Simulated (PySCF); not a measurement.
Isomers of C7H8P2, from PySCF 2.14.0, PBE0-D3(BJ)/def2-SVP geometry optimisation, gas phase. One conformer each, no zero-point energy, no frequencies.

Question: Which isomer lies lowest at this level?
A. `[CH2:1]=[CH:2][c:3]1[cH:4][cH:5][p:6][c:7]([CH3:8])[p:9]1` with C1–C2–C3–C4 -1°: A = 2259, B = 868.0, C = 629.6 MHz, dipole 0.97 D
B. `[cH:1]1[cH:2][p:3][c:4]([CH:5]2[CH2:6][CH2:7]2)[cH:8][p:9]1` with P3–C4–C5–C6 38°: A = 2485, B = 834.5, C = 656.8 MHz, dipole 0.96 D
C. `[H]/[P:1]=[P:2]/[CH2:3][c:4]1[cH:5][cH:6][cH:7][cH:8][cH:9]1` with P1–P2–C3–C4 111°, P2–C3–C4–C5 -88°: A = 2913, B = 614.6, C = 548.6 MHz, dipole 0.85 D

Answer: C. That is `[H]/P=P/Cc1ccccc1`, 21.7 kcal/mol below the next.

```json
{"SMILES": "[H]/P=P/Cc1ccccc1", "mapped SMILES": "[H]/[P:1]=[P:2]/[CH2:3][c:4]1[cH:5][cH:6][cH:7][cH:8][cH:9]1", "E (Eh)": "-953.28102", "relative (kcal/mol)": "0.0", "relative (kJ/mol)": "0.0", "dipole (D)": "0.85"}
{"SMILES": "C=Cc1ccpc(C)p1", "mapped SMILES": "[CH2:1]=[CH:2][c:3]1[cH:4][cH:5][p:6][c:7]([CH3:8])[p:9]1", "E (Eh)": "-953.24637", "relative (kcal/mol)": "21.7", "relative (kJ/mol)": "91.0", "dipole (D)": "0.97"}
{"SMILES": "c1cpc(C2CC2)cp1", "mapped SMILES": "[cH:1]1[cH:2][p:3][c:4]([CH:5]2[CH2:6][CH2:7]2)[cH:8][p:9]1", "E (Eh)": "-953.23980", "relative (kcal/mol)": "25.9", "relative (kJ/mol)": "108.2", "dipole (D)": "0.96"}
```

As drawn, the highest has a three-membered ring, which the lowest lacks.

Time and hardware: 3 timed runs behind this (PBE0-D3(BJ)/def2-SVP geometry optimisation; inputs of 17 atoms) took 1.8 to 3.1 min of wall time each, on one thread of Arm Neoverse V1. The hosts were shared, so the times are rough.
